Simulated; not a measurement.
Reaction (redistribution): `F[SiH2]S[SiH2]Cl` + `C[SiH2]C#N` → `N#C[SiH2]Cl` + `C[SiH2]S[SiH2]F`

Program: an electronic-structure code. Geometries: PBE0-D4/def2-TZVP. ΔE: electronic, gas phase. CCSD(T)/CBS adds triple-zeta CCSD(T) − MP2 to the extrapolated MP2 energy (def2 sets, frozen cores). Functionals use def2-TZVPP. B3LYP here is the variant with VWN-RPA as its local correlation; programs differ in this. Each species was taken in one conformer, which may not be the lowest.

`F[SiH2]S[SiH2]Cl`:

Cartesian coordinates in Å:
```
F 2.066 0.052 -1.419
Si 0.757 -0.824 -1.164
S 0.422 -1.085 0.917
Si -0.633 0.732 1.263
Cl -2.620 0.558 0.790
H -0.378 -0.108 -1.785
H 0.987 -2.165 -1.740
H -0.075 1.820 0.430
H -0.527 1.020 2.708
```

`C[SiH2]C#N`:

Cartesian coordinates in Å:
```
C -0.538 0.255 -1.110
Si 0.021 -0.614 0.435
C 1.032 0.563 1.451
N 1.657 1.311 2.066
H 0.320 0.586 -1.699
H -1.145 1.127 -0.864
H -1.137 -0.421 -1.725
H 0.900 -1.773 0.152
H -1.110 -1.034 1.295
```

`N#C[SiH2]Cl`:

Cartesian coordinates in Å:
```
N 0.926 1.671 1.531
C 0.491 0.863 0.835
Si -0.207 -0.451 -0.256
Cl -0.479 0.337 -2.112
H -1.502 -0.866 0.313
H 0.771 -1.554 -0.312
```

`C[SiH2]S[SiH2]F`:

Cartesian coordinates in Å:
```
C 0.411 -1.806 0.448
Si -1.007 -0.601 0.464
S -0.382 1.344 1.151
Si 0.444 2.066 -0.651
F 1.703 1.186 -1.104
H 0.067 -2.792 0.122
H 1.191 -1.465 -0.235
H 0.845 -1.903 1.445
H -2.068 -1.018 1.415
H -1.589 -0.448 -0.896
H -0.528 1.992 -1.764
H 0.912 3.445 -0.395
```

```json
{"level": "PBE-D4", "ΔE (kcal/mol)": "2.5", "difference from CCSD(T)/CBS": "0.1"}
{"level": "r2SCAN-D4", "ΔE (kcal/mol)": "2.6", "difference from CCSD(T)/CBS": "0.2"}
{"level": "PBE0-D4", "ΔE (kcal/mol)": "2.5", "difference from CCSD(T)/CBS": "0.1"}
{"level": "B3LYP-D4", "ΔE (kcal/mol)": "2.4", "difference from CCSD(T)/CBS": "0.0"}
{"level": "ωB97M-V", "ΔE (kcal/mol)": "2.5", "difference from CCSD(T)/CBS": "0.1"}
{"level": "B2PLYP", "ΔE (kcal/mol)": "2.4", "difference from CCSD(T)/CBS": "0.0"}
{"level": "PBE", "ΔE (kcal/mol)": "2.7", "difference from CCSD(T)/CBS": "0.3"}
{"level": "r2SCAN", "ΔE (kcal/mol)": "2.6", "difference from CCSD(T)/CBS": "0.2"}
{"level": "B3LYP", "ΔE (kcal/mol)": "2.5", "difference from CCSD(T)/CBS": "0.1"}
{"level": "HF/def2-TZVPP", "ΔE (kcal/mol)": "2.5", "difference from CCSD(T)/CBS": "0.1"}
{"level": "MP2/def2-TZVPP", "ΔE (kcal/mol)": "2.2", "difference from CCSD(T)/CBS": "-0.2"}
{"level": "SCS-MP2/def2-TZVPP", "ΔE (kcal/mol)": "2.1", "difference from CCSD(T)/CBS": "-0.3"}
{"level": "CCSD/def2-TZVPP", "ΔE (kcal/mol)": "2.2", "difference from CCSD(T)/CBS": "-0.2"}
{"level": "CCSD(T)/def2-TZVPP", "ΔE (kcal/mol)": "2.2", "difference from CCSD(T)/CBS": "-0.2"}
{"level": "SCS-MP2/def2-QZVPP", "ΔE (kcal/mol)": "2.3", "difference from CCSD(T)/CBS": "-0.1"}
{"level": "MP2/CBS(def2)", "ΔE (kcal/mol)": "2.5", "difference from CCSD(T)/CBS": "0.1"}
{"level": "CCSD(T)/CBS", "ΔE (kcal/mol)": "2.4", "difference from CCSD(T)/CBS": "0"}
```

Largest T1 diagnostic among the species: 0.012.

CCSD(T)/CBS has its own doubt, a few kJ/mol and more with outer-core shells, so smaller differences from it don't rank the levels.

Wall-clock times of runs on species here (6 to 12 atoms): PBE-D4/def2-TZVPP single point (4 runs), 1.7 to 6 s each on 2 to 4 threads; r2SCAN-D4/def2-TZVPP single point (4 runs), 3.1 to 8.6 s each on 2 to 4 threads; B97M-V/def2-TZVPP single point (3 runs), 4.6 to 7.5 s each on 2 to 4 threads; wB97M-V/def2-TZVPP single point (4 runs), 6.5 to 21 s each on 2 to 4 threads; CCSD(T)/def2-TZVPP single point (4 runs), 2.9 s to 3 min each on 2 to 4 threads, plus one NVIDIA H100 GPU for 2 of the runs; PBE0-D4/def2-TZVP vibrational analysis (3 runs), 52 s to 2.8 min each on 2 to 4 threads. The processor was AMD EPYC 7R13 (where recorded). Some hosts and some GPUs were shared with other jobs. The program was a development build.
